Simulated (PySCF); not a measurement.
# How does the HOMO–LUMO gap change from KT2/pcSseg-1 to KT3/pcSseg-1?

Settings: PySCF, density fitting, no solvent, no relativity; the PBE0-D3(BJ)/def2-SVP geometry of a molecule is the same in every run. Shieldings use GIAOs. KT2: no exact exchange; KT3: no exact exchange.

HOMO–LUMO gap (eV):

| molecule | KT2/pcSseg-1 | KT3/pcSseg-1 |
| --- | --- | --- |
| C=C(C)[SiH2]C#N | 5.16 | 5.20 |
| C#C/C=N\[SiH2]C | 3.34 | ? |
| N[SiH]1C=CC=C1 | 3.10 | 3.15 |
| C=N[SiH2]C#CC | 4.01 | 4.04 |
| CC1C[SiH2]C1 | 6.44 | 6.56 |
| N#CC1C[SiH2]C1 | 6.22 | 6.32 |
| N#CC1([SiH3])CC1 | 6.43 | 6.55 |

Problem. Predict the missing value of `C#C/C=N\[SiH2]C` from the other molecules.

Solution. The functional change moves the other 6 molecules by +0.08 eV on average (standard deviation 0.04), which puts `C#C/C=N\[SiH2]C` at 3.34 + 0.08 = 3.42 eV. A straight line through the pairs, y = 1.025x − 0.05, gives 3.37 eV. The run gave 3.37 eV: the mean change misses by 0.05, the line by 0.00 eV.

Problem. Which of the two rules would one have trusted beforehand?

Solution. Leaving out each listed molecule in turn and predicting it from the rest, the mean change misses by 0.044 eV on average and the line by 0.029; so the fitted line, and for `C#C/C=N\[SiH2]C` it was the closer one.

Problem. Is the change the same for all, and does it alter the order of the molecules?

Solution. Among the 6 molecules with both values given it runs from +0.03 eV for `C=N[SiH2]C#CC` to +0.12 eV for `N#CC1([SiH3])CC1`; `C#C/C=N\[SiH2]C` moves by +0.03 eV, inside this range. The change is of one sign for all of them. No pair among the 6 changes order.

Neither level serves as a reference here, and other classes of molecule may behave otherwise.

Wall-clock times with 13 to 15 atoms in the input: KT3/pcSseg-1 NMR shielding (7 runs), 14 to 33 s each; KT2/pcSseg-1 NMR shielding (7 runs), 15 to 34 s each. They ran on one thread of various Arm Neoverse processors. This isn't a like-for-like benchmark. The hosts were shared, so the times are rough.
